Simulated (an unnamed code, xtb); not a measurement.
# CH3BClGa: which of two structures lies lower

We compare a, a singlet given by its coordinates, with b, a singlet given by its coordinates. Both are isolated molecules in the gas phase, relaxed with r2SCAN-D4/def2-SVP.

a (Å):

```yaml
atoms:
  - { symbol: C, position_ang: [0.9275, 0.9822, -0.2717] }
  - { symbol: B, position_ang: [1.8558, 1.4893, 0.6069] }
  - { symbol: Cl, position_ang: [2.8073, -1.5976, 1.1564] }
  - { symbol: Ga, position_ang: [1.2368, -0.9181, -0.1826] }
  - { symbol: H, position_ang: [2.6857, 1.8301, 1.3813] }
  - { symbol: H, position_ang: [0.1388, 1.3159, -0.9440] }
  - { symbol: H, position_ang: [0.4801, -2.0191, -0.9686] }
```

Close contacts (Å): C1–B2 1.38, C1–Ga4 1.93, B2–Ga4 2.61, Cl3–Ga4 2.17, C1–H6 1.09, B2–H5 1.19, Ga4–H7 1.55.

b (Å):

```xyz
7

C    -1.0106    1.4198    0.4966
B     0.2412    0.6901    0.4605
Cl   -1.1470    0.0648    4.2035
Ga   -0.0422    0.1209    2.3632
H    -1.3530    1.9695   -0.3961
H    -1.7319    1.5287    1.3210
H     1.1461    0.4403   -0.2817
```

Close contacts (Å): C1–B2 1.45, C1–Ga4 2.47, B2–Ga4 2.01, Cl3–Ga4 2.15, C1–H5 1.10, C1–H6 1.10, B2–H7 1.20.

Task: Estimate E(b) − E(a) at the level CCSD(T)/def2-TZVP.

Result: Too close to call at this level: CCSD(T)/def2-TZVP gives E(b) − E(a) = −3.09 kJ/mol.

Level by level:

```
             level            geometry  E(b) − E(a) (kJ/mol)  departure from the last row (kJ/mol)  job, with rough time for the two
r2SCAN-D4/def2-SVP  r2SCAN-D4/def2-SVP                  −18.84                                −15.75                optimisation, 26 s
      HF/def2-TZVP  r2SCAN-D4/def2-SVP                  +38.99                                +42.08           part of the CCSD(T) run
     MP2/def2-TZVP  r2SCAN-D4/def2-SVP                   −0.49                                 +2.60           part of the CCSD(T) run
 CCSD(T)/def2-TZVP  r2SCAN-D4/def2-SVP                   −3.09                                                   single point, 1.7 min
```

The largest departure from CCSD(T)/def2-TZVP is that of HF/def2-TZVP, 42.08 kJ/mol. Levels run at GFN2-xTB geometries aren't shown.

With harmonic frequencies from r2SCAN-D4/def2-SVP (ideal gas, rigid rotor, one conformer each, 298.15 K, 1 atm): the zero-point term adds +9.71 kJ/mol; ΔH is +6.15 and ΔG +6.86 kJ/mol.

The correlated steps freeze 16 core orbitals; the filled d shell of Ga is correlated, in a basis made for valence electrons. Programs: unnamed code; the last row on 2 threads of Arm Neoverse V1 on a shared host.
